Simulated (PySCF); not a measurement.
## Substituent effects on chemical shifts

Parent skeleton `[CH2:1]1[CH2:2][CH2:3][S:4][CH2:5][CH2:6]1`; one hydrogen on atom 3 is replaced by X. Hydrogens on one atom are averaged.

PySCF 2.14 calculation with PBE0/pcSseg-1 with gauge-including orbitals and structure optimised with PBE0-D3(BJ)/def2-SVP; one computed conformer, rapidly exchanging positions averaged, isolated molecule, non-relativistic Hamiltonian.

Chemical shifts δ = σref − σ; TMS for $^{13}$C (σref 184.41), $^{1}$H (σref 31.27); $^{33}$S (σref 495.66) against CS2, all at this level.

Parent (X = H): C1 28.2, C2 29.5, C3 33.7, S4 -16.2, C5 33.7, C6 29.5, H(C1) 1.35, H(C2) 1.56, H(C3) 2.35 ppm. Effects are Δδ = δ(X) − δ(H), positive for deshielding.

**Question.** Order these by the shift of H(C2), most shielded first.
A. X = BCl2
B. X = SSiH3
C. X = CH2SiH3

**Answer.** C (-0.15 ppm), A (+0.13 ppm), B (+0.25 ppm).

**Question.** Order these by the shift of S4, most shielded first.
A. X = BCl2
B. X = SSiH3
C. X = CH2SiH3

**Answer.** A (+34.7 ppm), C (+53.4 ppm), B (+74.0 ppm).

Run times: 5 timed runs behind this (PBE0/pcSseg-1 NMR shielding; inputs of 16 to 22 atoms) took 21 s to 1.7 min of wall time each (median 84 s), on one thread of Arm Neoverse N1 or Arm Neoverse V1 (where recorded). Some hosts were shared, so the times are rough.
